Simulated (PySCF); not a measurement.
Several structures and their simulated spectra, in scrambled order.

A. SMILES C/C=C\[SiH2]N(C)C
B. `InChI=1S/C5H9NOSi/c1-6-4-2-3-5(6)7-8/h2-4H,1,8H3`
C. `CO[SiH2]n1cccc1`

Spectrum 1. $^{13}$C{$^{1}$H} NMR (computed): δ 124.0 (CH), 117.8 (CH), 53.3 (CH3).

Spectrum 2. $^{13}$C{$^{1}$H} NMR (computed): δ 160.2 (CH), 127.7 (CH), 40.4 (CH3), 23.6 (CH3).

Spectrum 3. $^{13}$C{$^{1}$H} NMR (computed): δ 147.4 (C), 115.7 (CH), 110.5 (CH), 89.4 (CH), 32.0 (CH3).

[PySCF 2.14.0 with density-fitted response routines: GFN2-xTB structure; NMR shieldings at PBE0/pcSseg-1/GIAO; isolated molecule; no relativistic terms; single conformer; equivalent nuclei averaged]

Referencing at the same level of theory: $^{13}$C (σ = 186.93 ppm) against TMS. Shifts are as computed. Against solution values, carbons near 30 ppm lie about +3 ppm off and those near 130 ppm about +5 ppm (rms about the fit 2.1 ppm; single classes can miss by 10 ppm). Of 1328 compounds with measured shifts, 309 miss one by over three times the rms of a fit or turn the order of signals round; such compounds aren't used in these exercises. Signals without a measured value on file couldn't be tested in this way; 1H shifts scatter by 0.2 ppm about their fit, and single ones miss by 0.5 ppm.

Which spectrum belongs to which compound?

## Answers

1–C, 2–A, 3–B.

- Spectrum 1 (C): 3 $^{13}$C signals; δC 53.3 is a methyl carbon bonded to O; δC 124.0 is an aromatic CH next to a ring nitrogen.
- Spectrum 2 (A): 4 $^{13}$C signals; δC 160.2 is an alkene CH; δC 127.7 is an alkene CH.
- Spectrum 3 (B): 5 $^{13}$C signals; δC 147.4 is an aromatic carbon bearing oxygen; δC 115.7 is an aromatic CH next to a ring nitrogen.

Cost: 3 timed runs behind this (PBE0/pcSseg-1 NMR shielding; inputs of 17 to 20 atoms) took 43 to 54 s of wall time each, on one thread of Arm Neoverse N1 or Arm Neoverse V1. The hosts were shared, so the times are rough.
